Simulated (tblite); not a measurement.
C₃H₅FSSi.
Z-matrix (Å and degrees, GFN2-xTB geometry), rows numbered from 1:
```
F 
C   1  1.3766
Si  2  1.9401  1  109.85
C   3  1.8667  2   94.53  1  -109.11
C   4  1.3363  3  115.28  2    -6.46
S   5  1.7404  4  122.01  3     0.17
H   2  1.0915  1  105.99  3   126.48
H   3  1.4589  2  106.85  1    10.20
H   3  1.4643  2  108.28  1   133.53
H   4  1.0780  3  125.26  2   173.52
H   5  1.0789  4  125.01  3  -178.86
```

Level: GFN2-xTB in tblite, geometry and Hessian alike; calculated harmonic values, unscaled, isolated species. Against measured fundamentals such values can be off by several per cent, at times by over 20. Modes of hydrogen on silicon can be 10 to 20 % off. One conformer, not necessarily the lowest.

Harmonic wavenumbers (cm⁻¹): 68.5, 243.4, 286.1, 324.1, 390.0, 493.8, 531.9, 544.7, 607.9, 671.0, 705.1, 724.6, 740.5, 760.0, 820.8, 873.4, 997.3, 1092.3, 1108.8, 1250.6, 1266.0, 1559.4, 2262.9, 2313.1, 2956.0, 3077.8, 3090.3.

A = 2850, B = 2730, C = 1566 MHz; mass 119.987 u (most abundant isotopes); point group C1, symmetry number 1.

What is the zero-point energy?

Half the sum of the wavenumbers: 14880 cm⁻¹ = 42.55 kcal/mol.

Entropy at 298.15 K, 1 bar (ideal gas, RRHO, classical rotation)?

Translation 40.29, rotation 27.67, vibration 14.07: S = 82.0 cal/(mol K).

And Cp and H(298.15 K) − H(0)?

Cp = 27.58 cal/(mol K), of which vibrations give 19.63 (their classical limit is 27 R = 53.7); H(298.15 K) − H(0) = 4.88 kcal/mol without the zero-point energy, 2.51 from vibrations.

How do the functions run with temperature in this model?

```csv
T (K),S (cal/(mol K)),Cp (cal/(mol K)),H − H(0) (kcal/mol),G − H(0) (kcal/mol),ln q(vib)
50,54.7,9.5,0.43,-2.31,0.15
100,62.0,12.0,0.96,-5.24,0.53
373.15,88.8,32.4,7.13,-25.99,3.95
500,99.1,38.5,11.65,-37.92,5.90
750,116.3,45.9,22.29,-64.93,9.68
1000,130.2,50.4,34.37,-95.79,13.17
```

q(vib) and H(0) count from the zero-point level.

Which modes carry the vibrational entropy at 298.15 K?

68.5 cm⁻¹: 4.20; 243.4 cm⁻¹: 1.78; 286.1 cm⁻¹: 1.50; 324.1 cm⁻¹: 1.29; 390.0 cm⁻¹: 1.00; 493.8 cm⁻¹: 0.67 cal/(mol K); the other 21 give 3.64 together.

Blend soft modes into free rotors: weight 1/[1 + (100 cm⁻¹/ν̃)⁴] for the oscillator and the rest for a rotor with moment μB/(μ + B), μ = h/(8π²ν), B = 10⁻⁴⁴ kg m². What vibrational entropy results?

13.30 cal/(mol K) in place of 14.07, which changes −T·S at 298.15 K by +0.23 kcal/mol.

Hindered rotation and anharmonicity are outside this model. Other conformers, if any are populated, would add a mixing term that is left out. The structure is chiral; the term R ln 2 for an equal mix with its mirror image is left out.

The GFN2-xTB harmonic vibrations run behind this (11 atoms in its input) took 0.52 s of wall time on one thread of Arm Neoverse N1, with a peak memory of 0.18 GiB. The host was shared with other jobs.
